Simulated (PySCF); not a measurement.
How the electrostatic solvation energy scales with the dielectric constant

System: C2H10AlNSi (SMILES [CH3][Al]([CH3])[SiH2]N), singlet, at the geometry of the source list. Level: PBE/6-31G in PySCF. Sums are taken with unrounded values, so a last digit can differ.

IEF-PCM at a fixed geometry gives E(solvent) - E(gas) = -5.67 kcal/mol in dichloromethane (ε = 8.93). Other solvents: tetrahydrofuran (ε = 7.4257), chloroform (ε = 4.7113), n-hexane (ε = 1.8819).

Q: Estimate the other solvents by scaling with f(ε) = (ε - 1)/(2ε + 1) (Onsager, for a dipole).

A: f = 0.4205 for dichloromethane; each estimate is -5.67 × f(ε)/0.4205.
| solvent | f(ε) | estimate (kcal/mol) | IEF-PCM run (kcal/mol) |
|---|---|---|---|
| tetrahydrofuran | 0.4054 | -5.47 | -5.43 |
| chloroform | 0.3561 | -4.80 | -4.67 |
| n-hexane | 0.1851 | -2.50 | -2.27 |
The scaling leaves out higher multipoles, the cavity's shape and the solute's polarisation. Cavity and dispersion terms are in neither column.
